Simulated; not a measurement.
Values are calculated unless marked as measured or tabulated.
All-electron atom: Lu4+ in [Xe] 4f12 5f1 (not the ground configuration).

Level of theory: scalar-relativistic Kohn-Sham, r2SCAN, spin-polarised, spherical densities, finite nucleus; open shells are filled with parallel spins first (spin-orbit coupling, left out, can overturn this in heavy ions); meta-GGA in the generalised Kohn-Sham scheme; Fermi nuclear charge, rms radius 5.37 fm (a radial shooting solver on a logarithmic mesh with Libxc functionals).

Energy parts (eV):
part                      energy
total                 -396146.40
kinetic                432791.91
electron-nucleus      -971926.08
Hartree                151103.04
exchange-correlation    -8115.27

Orbitals (lengths in bohr, moments of r in powers of bohr; <r^-3> diverges for s and p1/2; r(max) is where P^2 peaks):
orbital	occ.	eigenvalue (eV)	<r>	<r^2>	<r^-3>	r(max)
1s up	1	-63377.14	0.01932	0.0005123	-	0.01213
1s down	1	-63377.14	0.01932	0.0005123	-	0.01213
2s up	1	-10867.62	0.08182	0.007919	-	0.06928
2s down	1	-10867.61	0.08182	0.007919	-	0.06928
2p up	3	-9565.895	0.07293	0.006497	16860	0.05661
2p down	3	-9565.882	0.07293	0.006497	16860	0.05661
3s up	1	-2525.141	0.2124	0.05159	-	0.1956
3s down	1	-2523.718	0.2123	0.05155	-	0.1955
3p up	3	-2132.606	0.2122	0.05221	3708	0.1930
3p down	3	-2131.179	0.2121	0.05217	3711	0.1930
3d up	5	-1660.411	0.1926	0.04349	482.7	0.1576
3d down	5	-1659.323	0.1925	0.04345	483.2	0.1576
4s up	1	-561.6560	0.4769	0.2566	-	0.4458
4s down	1	-558.9126	0.4770	0.2567	-	0.4458
4p up	3	-431.8283	0.5058	0.2908	847.6	0.4665
4p down	3	-429.1338	0.5059	0.2911	846.2	0.4664
4d up	5	-261.5982	0.5430	0.3416	94.30	0.4797
4d down	5	-258.9334	0.5436	0.3424	94.06	0.4797
4f up	7	-73.7183	0.6530	0.5334	15.41	0.4623
4f down	5	-71.1901	0.6581	0.5432	15.27	0.4631
5s up	1	-118.3768	1.120	1.405	-	1.020
5s down	1	-117.3426	1.126	1.420	-	1.023
5p up	3	-85.2569	1.278	1.837	130.3	1.143
5p down	3	-84.4871	1.282	1.847	128.2	1.148
5d up	0	-45.1629	1.701	3.308	9.260	1.442
5d down	0	-44.0795	1.673	3.192	9.566	1.439
5f up	1	-19.0275	3.386	12.93	0.4550	3.004
6s up	0	-38.3357	2.569	7.326	-	2.396
6s down	0	-35.8718	2.541	7.210	-	2.364
6p up	0	-30.4105	3.003	9.997	23.58	2.804
6f up	0	-11.1173	6.074	42.29	0.2750	6.300

The highest occupied level is 5f up at -19.027 eV. The configuration is held as typed, so some empty levels lie below it. The density falls to 0.001 e/bohr^3 at r = 4.21 bohr. The electron density at the nucleus is 1.176e+06 e/bohr^3 (large components only). Spin moment in Bohr magnetons: 3.

Cost: the run behind this took 0.25 s (wall time) on one thread (processor not recorded).
